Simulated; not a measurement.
All-electron atom: the rutherfordium ion Rf4+ in [Rn] 5f14. Method: scalar-relativistic Kohn-Sham, SCAN, spin-polarised, spherical densities, finite nucleus; meta-GGA in the generalised Kohn-Sham scheme; Fermi nuclear charge, rms radius 5.95 fm (estimated from 0.836 A^(1/3) + 0.57 fm); computed with a radial shooting solver on a logarithmic mesh with Libxc functionals.

Normalised radial functions P(r) = r R(r), r in bohr:

```
   r/bohr * 6p, o 5f (the largest magnitude, 1.13, reaches the edge; | marks zero, & curves that meet)
 0.001873                             &
  0.00218                             &
 0.002538                             &
 0.002955                             &
  0.00344                             o*
 0.004005                             o*
 0.004625                             o*
 0.005384                             o*
 0.006268                             o*
 0.007297                             o *
 0.008495                             o *
 0.009889                             o *
  0.01142                             o  *
   0.0133                             o  *
  0.01548                             o   *
  0.01802                             o   *
  0.02098                             o   *
  0.02423                             o    *
   0.0282                             o   *
  0.03283                             o   *
  0.03822                             |o *
   0.0445                             |&
   0.0518                             * o
  0.05983                           * | o
  0.06965                         *   |   o
  0.08108                       *     |    o
  0.09439                       *     |      o
   0.1099                        *    |        o
   0.1279                          *  |          o
   0.1477                             |*           o
    0.172                             |    *        o
   0.2002                             |       *      o
   0.2331                             |       *    o
   0.2714                             |     *  o
   0.3134                             |*  o
   0.3648                        * o  |
   0.4247                  o*         |
   0.4944           o     *           |
   0.5756     o             *         |
   0.6701  o                       *  |
   0.7739  o                          |    *
   0.9009    o                        |             *
    1.049       o                     |                    *
    1.221           o                 |                       *
    1.421               o             |                      *
    1.655                   o         |                   *
    1.911                      o      |              *
    2.225                         o   |         *
     2.59                           o |     *
    3.015                            o|  *
     3.51                            o|*
    4.086                             &
    4.719                             &
    5.494                             &
    6.396                             &
```

6p: eigenvalue -71.744 eV, 4 radial nodes at r = 0.0503, 0.143, 0.322, 0.708 bohr, <r> = 1.43 bohr, 90 % of the charge inside 2.05 bohr. 5f: eigenvalue -56.518 eV, 1 radial node at r = 0.344 bohr, <r> = 0.929 bohr, 90 % of the charge inside 1.45 bohr.

Cost: the calculation behind this took 0.36 s (wall time) on one thread (processor not recorded).
